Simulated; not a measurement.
Results of a calculation; reference values are marked as such.
Ba V, 52 electrons, occupied as [Kr] 4d10 5s2 5p4 (the NIST ground configuration).

Code: a radial shooting solver on a logarithmic mesh with Libxc functionals. Model: Dirac Kohn-Sham, PBE, spin-unpolarised, spherical densities, point nucleus; open shells are shared between the two j in proportion to 2j + 1.

Energy parts (eV):
total: -221382.45
kinetic: 236351.05
electron-nucleus: -536365.67
Hartree: 83992.35
exchange-correlation: -5360.17

Orbitals (lengths in bohr, moments of r in powers of bohr; <r^-3> diverges for s and p1/2; r(max) is where P^2 peaks):
1s1/2: occ. 2; eigenvalue (eV) -37270.72; <r^4> 2.074e-06; <1/r> 60.71; r(max) 0.01642
2s1/2: occ. 2; eigenvalue (eV) -5922.732; <r^4> 0.0003457; <1/r> 14.25; r(max) 0.09302
2p1/2: occ. 2; eigenvalue (eV) -5581.170; <r^4> 0.0002188; <1/r> 14.23; r(max) 0.07107
2p3/2: occ. 4; eigenvalue (eV) -5199.408; <r^-3> 6295; <r^4> 0.0002686; <1/r> 12.99; r(max) 0.07614
3s1/2: occ. 2; eigenvalue (eV) -1281.939; <r^4> 0.01438; <1/r> 5.122; r(max) 0.2665
3p1/2: occ. 2; eigenvalue (eV) -1138.645; <r^4> 0.01351; <1/r> 5.033; r(max) 0.2531
3p3/2: occ. 4; eigenvalue (eV) -1064.841; <r^-3> 1247; <r^4> 0.01579; <1/r> 4.724; r(max) 0.2642
3d3/2: occ. 4; eigenvalue (eV) -813.5776; <r^-3> 202.6; <r^4> 0.01237; <1/r> 4.585; r(max) 0.2133
3d5/2: occ. 6; eigenvalue (eV) -797.8450; <r^-3> 185.5; <r^4> 0.01299; <1/r> 4.506; r(max) 0.2164
4s1/2: occ. 2; eigenvalue (eV) -283.3892; <r^4> 0.3817; <1/r> 2.104; r(max) 0.6252
4p1/2: occ. 2; eigenvalue (eV) -231.2711; <r^4> 0.4557; <1/r> 1.999; r(max) 0.6372
4p3/2: occ. 4; eigenvalue (eV) -215.8546; <r^-3> 261.4; <r^4> 0.5301; <1/r> 1.899; r(max) 0.6613
4d3/2: occ. 4; eigenvalue (eV) -130.6813; <r^-3> 34.58; <r^4> 0.8632; <1/r> 1.676; r(max) 0.6902
4d5/2: occ. 6; eigenvalue (eV) -128.0489; <r^-3> 31.40; <r^4> 0.9059; <1/r> 1.651; r(max) 0.6982
5s1/2: occ. 2; eigenvalue (eV) -70.2052; <r^4> 10.98; <1/r> 0.8422; r(max) 1.447
5p1/2: occ. 1.33333; eigenvalue (eV) -55.6745; <r^4> 16.59; <1/r> 0.7567; r(max) 1.575
5p3/2: occ. 2.66667; eigenvalue (eV) -53.1862; <r^-3> 42.30; <r^4> 19.04; <1/r> 0.7258; r(max) 1.633
4f5/2: occ. 0; eigenvalue (eV) -35.7272; <r^-3> 3.185; <r^4> 7.397; <1/r> 1.096; r(max) 0.7960
4f7/2: occ. 0; eigenvalue (eV) -35.4996; <r^-3> 3.110; <r^4> 7.593; <1/r> 1.088; r(max) 0.8011
5d3/2: occ. 0; eigenvalue (eV) -32.7509; <r^-3> 4.192; <r^4> 52.86; <1/r> 0.5609; r(max) 2.031
5d5/2: occ. 0; eigenvalue (eV) -32.4334; <r^-3> 3.831; <r^4> 54.77; <1/r> 0.5553; r(max) 2.052
6s1/2: occ. 0; eigenvalue (eV) -27.6444; <r^4> 191.2; <1/r> 0.4004; r(max) 3.146
6p1/2: occ. 0; eigenvalue (eV) -23.0591; <r^4> 294.6; <1/r> 0.3608; r(max) 3.498
6p3/2: occ. 0; eigenvalue (eV) -22.3929; <r^-3> 11.47; <r^4> 325.9; <1/r> 0.3509; r(max) 3.595

The highest occupied level is 5p3/2 at -53.186 eV. The density falls to 0.001 e/bohr^3 at r = 3.39 bohr. Summed over all electrons, <r^2> = 33.29 bohr^2, which gives a Langevin (diamagnetic) susceptibility term of -26.4 x 10^-6 cm^3/mol. For comparison, the ionisation energy in NIST's Atomic Spectra Database is 58 eV (theoretical). In exact Kohn-Sham theory the highest level is minus the ionisation energy, but local and semilocal functionals leave it too shallow, through self-interaction and a potential that decays too fast; potentials with the right tail come closer.

Beside tabulated values, note that spin-unpolarised runs miss the spin-polarisation part of the exchange energy of open shells.

Cost: the run behind this took 0.18 s of wall time on one thread (processor not recorded).
